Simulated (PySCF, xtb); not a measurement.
C2H3F2, SMILES [CH2]C(F)F, multiplicity 2.

Coordinates come from a B3LYP-D3(BJ)/def2-SVP optimisation. The isomer is the one that the SMILES or the coordinates give; other isomers of the formula were not compared.

Computed with IEF-PCM-PBE0/def2-SVP in PySCF.

The values are the electrostatic part of the solvation free energy, E(continuum) − E(gas) at the gas-phase geometry, in a cavity of scaled van der Waals radii (PySCF's table); cavitation and dispersion terms are not included. The dipole moment in vacuum is 2.06 D.

Estimate the values in water (ε = 78.36), acetonitrile (ε = 35.69), N,N-dimethylformamide (ε = 37.22). (An estimate is asked for; the answer gives what the named calculation found.)


| solvent | ε | ΔG(elec) (kcal/mol) | dipole (D) |
|---|---|---|---|
| water | 78.36 | -3.3 | 2.44 |
| acetonitrile | 35.69 | -3.2 | 2.43 |
| N,N-dimethylformamide | 37.22 | -3.2 | 2.43 |

For comparison, GFN2-xTB/ALPB(water) (xtb, at the GFN2-xTB geometry, all terms of that model) gives -3.0 kcal/mol.
